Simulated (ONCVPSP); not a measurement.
# PBEsol ONCV dataset for Ce, scalar-relativistic all-electron reference.

```json
{
  "Element": "Ce",
  "Generator": "ONCVPSP 4.0.1",
  "Type": "optimised norm-conserving Vanderbilt (ONCV)",
  "Functional": "PBEsol",
  "Relativity": "scalar-relativistic",
  "Frozen core": "[Kr] 4d10",
  "Valence charge": "12",
  "Reference configuration": "4f1 5s2 5p6 5d1 6s2",
  "Partial waves": "5s+6s: rc 2.50 bohr, ncon 3, nbas 6, qcut 5.5 1/bohr, 3 projectors, debl 0.5 Ha; 5p: rc 2.30 bohr, ncon 5, nbas 10, qcut 7.6 1/bohr, 1 projector; 5d: rc 3.50 bohr, ncon 4, nbas 8, qcut 4.6 1/bohr, 2 projectors, debl 0.4 Ha; 4f: rc 1.60 bohr, ncon 3, nbas 7, qcut 11.8 1/bohr, 2 projectors, debl 3.5 Ha",
  "Local potential": "polynomial inside 1.05 bohr (lpopt 4, dvloc0 1 Ha)",
  "Core correction": "Teter function, fcfact 2.75, rcfact 1.45"
}
```

All-electron outer shells of the reference configuration (PBEsol, scalar-relativistic, ld1.x):

```csv
shell,level (eV),outermost node (bohr),outermost maximum (bohr)
4d,-110.40,0.31,0.66
5s,-40.61,0.75,1.37
5p,-23.22,0.81,1.55
4f,-5.42,–,0.71
6s,-3.77,1.82,3.72
5d,-3.07,0.92,2.18
```

Problem. Does the generator finish with these settings?

Solution. Yes, a potential is produced and its reference levels are reproduced.

Problem. Estimate the cutoffs (Ha) at which the residual kinetic energy of the hardest occupied pseudo-wave falls to 1 and 0.1 mHa per electron.

Solution. 53 Ha and 59 Ha.

Problem. What does a ghost test show?

Solution. No bound ghost flagged; GHOST(+) flagged for s at 4.8 eV, p at 11.6 eV.

Problem. Which valence shell sets the plane-wave cutoff?

Solution. 4f: 53 Ha for 1 mHa per electron, against 17 Ha for 5p.

Its largest configuration-test error is -6.6 meV (4f1 5s2 5p6 5d1 6s0). 1 of 4 tests not solved or not reliable.

Time and hardware: the ONCVPSP run behind this took 6.1 s on one thread (processor not recorded).
